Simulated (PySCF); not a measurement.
Bonds: Ge1-C2, Ge1-C3, Ge1-O4, Ge1-O8, O4-Ge5, Ge5-C6, Ge5-C7, Ge5-O8. C2 carries H9, H10, H11; C3 carries H12, H13, H14; C6 carries H15, H16, H17; C7 carries H18, H19, H20.

Geometry: PBE0-D3(BJ)/def2-SVP; GIAO shifts from PySCF 2.14.0 with density-fitted response routines, gas phase, non-relativistic, averaged over equivalent atoms.

At PBE0/pcSseg-1 (pcSseg-2 on Ge) (288 basis functions):
```tsv
atoms	δ (ppm)
C2/C3/C6/C7	4.7
O4/O8	139.2
H9/H10/H11/H12/H13/H14/H15/H16/H17/H18/H19/H20	0.64
```

Shifts are taken against calculated references (same method and geometry level): $^{13}$C (σref 184.41), $^{1}$H (σref 31.27) against TMS; $^{17}$O (σref 334.56) vs H2O.

What do these become at PBE/pcSseg-1 (pcSseg-2 on Ge)?

Results:


```
                                         atoms  δ at PBE/pcSseg-1 (pcSseg-2 on Ge)  change
                                   C2/C3/C6/C7                                 6.3    +1.6
                                         O4/O8                               164.3   +25.1
H9/H10/H11/H12/H13/H14/H15/H16/H17/H18/H19/H20                                0.67   +0.03
```

Shifts are taken against calculated references (same method and geometry level): TMS for $^{13}$C (σ = 180.03 ppm) and $^{1}$H (σ = 31.20 ppm); $^{17}$O (σ = 334.63 ppm) vs H2O.

The largest change is at O4/O8 (oxygen bonded to 2 Ge). Cost: 288 basis functions.

Relativistic effects, spin–orbit coupling among them, are left out; they matter for Ge and for the light atoms bonded to it. Experimental scales use liquid or dissolved standards, which lie at an offset from isolated H2O (liquid H2O: subtract about 36 ppm).

Wall time of the runs with 20 atoms in the input: PBE/pcSseg-1 Ge:pcSseg-2 NMR shielding, 48 s; PBE0/pcSseg-1 Ge:pcSseg-2 NMR shielding, 56 s. They ran on 2 threads of Intel Xeon Platinum 8581C. This isn't a like-for-like benchmark. The hosts were shared with other jobs.
